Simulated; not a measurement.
`CCC[SiH2]S` + `CF` → `FC[SiH2]S` + `CCC`  (formal exchange of groups at the Si–C bond)

Program: an electronic-structure code. Geometries: PBE0-D4/def2-TZVP. ΔE: electronic, gas phase. CCSD(T)/CBS is the MP2 limit (def2-TZVPP, def2-QZVPP) plus CCSD(T) − MP2 in def2-TZVPP, frozen cores. This one scheme is used for every species. DFT in def2-TZVPP. Each species was taken in one conformer, which may not be the lowest.

(1) Is it downhill or uphill in electronic energy at CCSD(T)/CBS, and by how much? (Best estimate.)

(2) What do these levels give: PBE-D4, PBE0-D4, PBE, HF/def2-TZVPP, CCSD/def2-TZVPP, CCSD(T)/def2-TZVPP? (An estimate is asked.)

Largest T1 diagnostic among the species: 0.011.

Results:

(1) Computed: Uphill: ΔE = +0.17 eV.

(2) The calculation gave: PBE-D4 0.12, PBE0-D4 0.15, PBE 0.08, HF/def2-TZVPP 0.12, CCSD/def2-TZVPP 0.16, CCSD(T)/def2-TZVPP 0.17 eV.

The D4 term adds +0.06 eV with B3LYP and +0.04 eV with PBE0; it sums over pairs of atoms, weighted by their polarisabilities, and B3LYP, whose exchange is more repulsive, gets the larger term. In def2-TZVPP, CCSD(T) changes the Hartree–Fock value by +0.05 eV (the triples alone add +0.01 eV) and MP2 changes it by +0.09 eV.

B3LYP here is the variant with VWN-RPA as its local correlation; programs differ in this.

Wall-clock times of runs on species here (5 to 15 atoms): PBE0-D4/def2-TZVPP single point (4 runs), 0.55 to 3.2 s each on 2 threads, plus one NVIDIA H100 GPU for one of the runs; PBE0-D4/def2-TZVP vibrational analysis (3 runs), 7.5 s to 1.8 min each on 2 threads. They ran on AMD EPYC 7R13 or Arm Neoverse V2 (where recorded). Some hosts and some GPUs were shared with other jobs. The program was a development build.
